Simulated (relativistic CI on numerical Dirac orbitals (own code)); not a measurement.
Charge states of uranium

Calculated at this level of theory: Dirac-Coulomb-Breit CI, KLI orbitals optimised for each configuration, QED by a radiative potential, valence Slater integrals scaled by 0.9 (own radial code, finite nucleus).

Each species is treated in one configuration, given outside its closed core. Radial values are for the open shell of highest l, unscaled and averaged over j; ζ includes the Breit term. Labels give the leading LS character, summed over repeated terms.

| Ion | Configuration | Its lowest level | LS weight (%) | F² (cm⁻¹) | F⁴ (cm⁻¹) | g_J | g√(J(J+1)) | ζ (cm⁻¹) |
| --- | --- | --- | --- | --- | --- | --- | --- | --- |
| U⁴⁸⁺ | 4d8 | 3F_4 | 85 | 316900 | 215700 | 1.204 | 5.39 | 178200 |
| U⁴⁹⁺ | 4d7 | 4F_9/2 | 55 | 318600 | 216900 | 1.212 | 6.03 | 180600 |
| U⁵⁰⁺ | 4d6 | J = 4 (mixed) | 42 | 320200 | 218200 | 1.222 | 5.47 | 183100 |
| U⁵¹⁺ | 4d5 | J = 5/2 (mixed) | 27 | 321900 | 219400 | 1.243 | 3.68 | 185600 |
| U⁵²⁺ | 4d4 | 3P_0 | 61 | 323600 | 220500 |  | 0.00 | 188100 |
| U⁵³⁺ | 4d3 | J = 3/2 (mixed) | 42 | 325300 | 221700 | 0.749 | 1.45 | 190600 |
| U⁵⁴⁺ | 4d2 | 3F_2 | 71 | 327000 | 222900 | 0.773 | 1.89 | 193100 |
| U⁵⁵⁺ | 4d | 2D_3/2 | 100 |  |  | 0.791 | 1.53 | 195700 |
| U⁵⁶⁺ | 3d10 4s2 4p6 | 1S_0 | 100 |  |  |  | 0.00 |  |
| U⁵⁷⁺ | 3d10 4s2 4p5 | 2P°_3/2 | 100 |  |  | 1.325 | 2.57 | 1.637e+06 |
| U⁵⁸⁺ | 3d10 4s2 4p4 | 3P_2 | 68 | 334700 |  | 1.331 | 3.26 | 1.653e+06 |
| U⁵⁹⁺ | 3d10 4s2 4p3 | J = 3/2 (mixed) | 49 | 335900 |  | 1.338 | 2.59 | 1.67e+06 |
| U⁶⁰⁺ | 3d10 4s2 4p2 | 3P_0 | 68 | 337100 |  |  | 0.00 | 1.687e+06 |
| U⁶¹⁺ | 3d10 4s2 4p | 2P°_1/2 | 100 |  |  | 0.653 | 0.57 | 1.704e+06 |
| U⁶²⁺ | 3d10 4s2 | 1S_0 | 100 |  |  |  | 0.00 |  |
| U⁶³⁺ | 3d10 4s | 2S_1/2 | 100 |  |  | 1.989 | 1.72 |  |
| U⁶⁴⁺ | 3d10 | 1S_0 | 100 |  |  |  | 0.00 |  |
| U⁶⁵⁺ | 3d9 | 2D_5/2 | 100 |  |  | 1.182 | 3.50 | 610300 |
| U⁶⁶⁺ | 3d8 | 3F_4 | 83 | 772700 | 498800 | 1.190 | 5.32 | 619300 |
| U⁶⁷⁺ | 3d7 | 4F_9/2 | 53 | 777900 | 502400 | 1.195 | 5.94 | 628500 |
| U⁶⁸⁺ | 3d6 | J = 4 (mixed) | 43 | 783200 | 505900 | 1.201 | 5.37 | 637700 |
| U⁶⁹⁺ | 3d5 | J = 5/2 (mixed) | 28 | 788400 | 509500 | 1.213 | 3.59 | 647100 |
| U⁷⁰⁺ | 3d4 | 3P_0 | 62 | 793700 | 513000 |  | 0.00 | 656500 |
| U⁷¹⁺ | 3d3 | J = 3/2 (mixed) | 43 | 798900 | 516600 | 0.750 | 1.45 | 666100 |

Cost: 24 timed runs behind this took 0.05 to 0.08 s of wall time each (median 0.06 s), on one thread (processor not recorded).
